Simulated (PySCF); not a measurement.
These compounds are isomers of formula C5H10Si2.

A. SMILES C1=CC[Si@@H]([SiH3])C1=C
B. `InChI=1S/C5H10Si2/c1-2-6-7-4-3-5-7/h1,7H,3-6H2`
C. `[SiH2]1C(C#CC)[SiH2]C1`

Spectrum 1. ¹H NMR (500 MHz, computed): δ 5.15 (m, 1H), 4.28 (m, 2H), 2.55 (m, 1H), 2.53 (m, 1H), 1.99 (t, 1H), 1.85 (m, 2H), 1.44 (m, 2H). ¹³C{¹H} NMR (computed): δ 105.9 (CH), 83.5 (C), 24.6 (CH2), 10.2 (CH2).

Spectrum 2. ¹H NMR (500 MHz, computed): δ 6.58 (d, 1H), 6.41 (m, 1H), 6.19 (br s, 1H), 5.68 (br s, 1H), 4.74 (m, 1H), 3.44 (d, 3H), 2.12 (m, 1H), 1.88 (m, 1H). ¹³C{¹H} NMR (computed): δ 157.1 (C), 147.4 (CH), 146.6 (CH), 130.4 (CH2), 20.4 (CH2).

Spectrum 3. ¹H NMR (500 MHz, computed): δ 5.05 (m, 2H), 4.85 (m, 2H), 2.28 (m, 1H), 1.97 (s, 3H), 0.58 (m, 1H), 0.54 (m, 1H). ¹³C{¹H} NMR (computed): δ 84.7 (C), 80.6 (C), 6.6 (CH), 5.4 (CH3), -7.8 (CH2).

[PySCF 2.14: geometry from GFN2-xTB; NMR shieldings at PBE0/pcSseg-1/GIAO; non-relativistic Hamiltonian; single conformer; rapidly exchanging positions averaged; no solvent model]

δ = σ(ref) − σ, references computed at the same level: ¹H (31.72 ppm), ¹³C (186.93 ppm) vs TMS. Where no couplings were computed, multiplicities follow the n + 1 count of equivalent neighbours, and m marks all less simple cases (inequivalent or close neighbours, rings, F or P nearby). Shifts are as computed. Against solution values, carbons near 30 ppm lie about +3 ppm off and those near 130 ppm about +5 ppm. Of 1211 compounds with measured shifts, 218 miss one by over three times the rms of a fit or turn the order of signals round; such compounds aren't used in these exercises.

Match each spectrum to its structure.

Answers

1–B, 2–A, 3–C.

- Spectrum 1 (B): 4 ¹³C signals; δC 83.5 is an alkyne carbon; δC 24.6 is an sp3 CH2 in a ring.
- Spectrum 2 (A): 5 ¹³C signals; δC 157.1 is a fully substituted alkene carbon; δC 147.4 is an alkene CH.
- Spectrum 3 (C): 5 ¹³C signals; δC 84.7 is an alkyne carbon; δC 80.6 is an alkyne carbon.

Run times: 3 timed runs behind this (PBE0/pcSseg-1 NMR shielding; inputs of 17 atoms) took 26 s to 1.9 min of wall time each, on one thread of Arm Neoverse V2 or Intel Xeon at 2.5 GHz (where recorded). Some hosts were shared with other jobs.
